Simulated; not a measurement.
Reactions of `C[Se][SiH2]Cl`.

Computed with an electronic-structure code on PBE0-D4/def2-TZVP structures; ΔE is electronic, products minus reactants. CCSD(T)/CBS is the MP2 limit (def2-TZVPP, def2-QZVPP) plus CCSD(T) − MP2 in def2-TZVPP, frozen cores. This one scheme is used for every species. Elements past krypton have def2 core potentials. For As, Ga, Ge, I, Mg, Se outer-core shells are correlated without core-valence functions, which leaves a few kJ/mol of doubt a bond. Scalar relativity is left out up to krypton. Each species was taken in one conformer, which may not be the lowest.

| reaction | CCSD/CBS(def2) (kcal/mol) |
| --- | --- |
| `C[Se][SiH2]Cl` + `[SH][GeH2][Cl]` → `Cl[SiH2][S][GeH2][Cl]` + `C[SeH]` | 0.0 |
| `C[Se][SiH2]Cl` + CH₃NH₂ → `CN[SiH2]Cl` + `C[SeH]` | -0.3 |
| `C[Se][SiH2]Cl` + ethane → `CC[Se]C` + `[SiH3]Cl` | 25.3 |
| `C[Se][SiH2]Cl` + H–F → `F[SiH2]Cl` + `C[SeH]` | -17.4 |
| `C[Se][SiH2]Cl` + `C[O][Mg][OH]` → `C[O][Mg][O]C` + `Cl[SiH2][SeH]` | 14.0 |
| `C[Se][SiH2]Cl` + `O[SiH](O)S` → `O[SiH](O)S[SiH2]Cl` + `C[SeH]` | -0.4 |
| `C[Se][SiH2]Cl` + arsine → `C[Se][AsH2]` + `[SiH3]Cl` | 8.2 |
| `C[Se][SiH2]Cl` + `[OH][GaH][SH]` → `C[O][GaH][SH]` + `Cl[SiH2][SeH]` | 14.6 |
| `C[Se][SiH2]Cl` + HI → `Cl[SiH2]I` + `C[SeH]` | -4.3 |
| `C[Se][SiH2]Cl` + `C[NH][GeH2][Cl]` → `C[N]([SiH2]Cl)[GeH2][Cl]` + `C[SeH]` | -0.6 |

(1) Give the CCSD(T)/CBS values in the same order. (Estimate.)

Largest T1 diagnostic: 0.014, for `C[O][GaH][SH]`.

## Answers

(1) The calculation gave: -0.2, 0.2, 25.4, -16.3, 14.7, -0.5, 8.4, 15.0, -3.9, -0.5 kcal/mol.

Wall-clock times of runs on species here (2 to 13 atoms): PBE0-D4/def2-TZVPP single point (24 runs), 0.15 to 15 s each on 2 to 4 threads, plus one NVIDIA H100 GPU for 2 of the runs; PBE0-D4/def2-TZVP vibrational analysis (22 runs), 1.2 s to 2.8 min each on 2 to 4 threads, plus one NVIDIA H100 GPU for one of the runs. They ran on various AMD EPYC, Arm Neoverse and Intel Xeon processors (where recorded). Some hosts and some GPUs were shared, so the times are rough. The program was a development build.
